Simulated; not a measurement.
The numbers below are computed, except where a source is named.
Pr III, 57 electrons, occupied as [Kr] 4d10 4f4 5s1 5p6 (not the ground configuration). Level of theory: scalar-relativistic Kohn-Sham, PW91, spin-polarised, spherical densities, finite nucleus; open shells are filled with parallel spins first (spin-orbit coupling, left out, can overturn this in heavy ions); Fermi nuclear charge, rms radius 4.8919 fm (a radial shooting solver on a logarithmic mesh with Libxc functionals).

X-ray form factor f0, the Fourier transform of the density (f0(0) = 57):

| sin(theta)/lambda (1/angstrom) | f0 (electrons) |
|---|---|
| 0.05 | 56.225 |
| 0.1 | 54.095 |
| 0.15 | 51.089 |
| 0.2 | 47.729 |
| 0.25 | 44.411 |
| 0.3 | 41.349 |
| 0.4 | 36.158 |
| 0.5 | 31.948 |
| 0.6 | 28.384 |
| 0.8 | 22.822 |
| 1 | 19.138 |
| 1.25 | 16.215 |
| 1.5 | 14.004 |
| 2 | 10.122 |

Timing: the calculation behind this needed 0.35 s on one thread (processor not recorded).
